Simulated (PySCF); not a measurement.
Structure problem from calculated spectra and properties.

Formula: C5H8F2GeO.

| Property | Result |
| --- | --- |
| Polarisability | 92.8 au [CAM-B3LYP/def2-SVPD] |
| UV, strongest line | among the 10 lowest singlet transitions: S10 at 8.06 eV (154 nm, f = 0.115) [TDDFT CAM-B3LYP/def2-SVPD] |
| Dipole | 3.14 D [CAM-B3LYP/def2-SVPD] |
| 1H NMR | chemical shifts (computed TMS as zero) by class: 6.22 (1 H), 6.21 (1 H), 5.86 (1 H), 4.49 (1 H), 4.39 (1 H), 4.38 (1 H), 1.82 (1 H), 1.73 (1 H) ppm [GIAO B97-2/pcSseg-1] |
| Valence photoelectron | vertical ionisation energy: 9.42 eV [ΔSCF CAM-B3LYP/def2-SVPD] |
| NMR, other nuclei | isotropic shieldings of nuclei other than C and H, by class: 213 (1 O), 274 (1 F), 277 (1 F), 1425 (1 Ge) ppm [GIAO B97-2/pcSseg-1] |
| 13C NMR | chemical shifts (computed TMS as zero) by class: 140.2 (1 C), 138.0 (1 C), 120.9 (1 C), 73.3 (1 C), 17.2 (1 C) ppm [GIAO B97-2/pcSseg-1] |
| Triplet | lowest triplet excitation (Tamm–Dancoff): 4.27 eV [TDA CAM-B3LYP/def2-SVPD] |
| Rotational structure | rotational constants A, B, C: 2.311, 0.747, 0.589 GHz [PBE0-D3(BJ)/def2-SVP] |

Electronic properties: PySCF, gas phase, density fitting. Levels stand in brackets. Isolated species at its PBE0-D3(BJ)/def2-SVP geometry (one conformer only). The calculation is non-relativistic and has no spin–orbit coupling, an omission that weighs most on germanium. NMR values are class means; diastereotopic atoms form classes of their own.

Task: Give a SMILES that accounts for the data.

Result: Numbering: `[F:1][CH:2]([F:3])[O:4][C@@H:5]1[CH:6]=[CH:7][CH2:8][GeH2:9]1`. 5 carbons fall into 5 classes; from least to most shielded: alkene CH carbon [C7] (140.2 ppm), alkene CH carbon [C6] (138.0 ppm), CHF2 carbon [C2] (120.9 ppm), ring sp3 carbon bound to oxygen [C5] (73.3 ppm), ring sp3 carbon bound to germanium [C8] (17.2 ppm). Hydrogen classes from least to most shielded: 1 H on an alkene CH carbon, C6 (6.22 ppm), 1 H on an alkene CH carbon, C7 (6.21 ppm), 1 H on a CHF2 carbon, C2 (5.86 ppm), 1 H on a germanium bonded to 2 C and 2 H, Ge9 (4.49 ppm), 1 H on an sp3 carbon bound to oxygen, C5 (4.39 ppm), 1 H on a germanium bonded to 2 C and 2 H, Ge9 (4.38 ppm), 1 H on an sp3 carbon bound to germanium, C8 (1.82 ppm), 1 H on an sp3 carbon bound to germanium, C8 (1.73 ppm). The other shieldings belong to: 213 ppm, ether oxygen [O4]; 274 ppm, fluorine of a CF2 group [F1]; 277 ppm, fluorine of a CF2 group [F3]; 1425 ppm, germanium bonded to 2 C and 2 H [Ge9]. The first electron is taken from the HOMO, whose largest Löwdin shares are 0.22 on each of 2 atoms of one kind (alkene CH carbon), 0.14 on the sp3 carbon bound to oxygen and 0.11 on the ether oxygen. The optimised geometry has point group C1 and is an asymmetric top. Structure: `FC(F)O[C@@H]1C=C[CH2][GeH2]1`. The assignments are read from this structure; whether some other isomer fits the data as well wasn't checked. The mirror image fits equally. NMR values of atoms bound to Ge lack the spin–orbit term that these neighbours bring.

Wall time of the runs with 17 atoms in the input: B97-2/pcSseg-1 NMR shielding, 78 s; PBE0-D3(BJ)/def2-SVP geometry optimisation, 5.2 min; TDDFT CAM-B3LYP/def2-SVPD, 10 min. They ran on one thread of Arm Neoverse N1. The times give a sense of scale, and aren't a controlled comparison. The hosts were shared with other jobs.
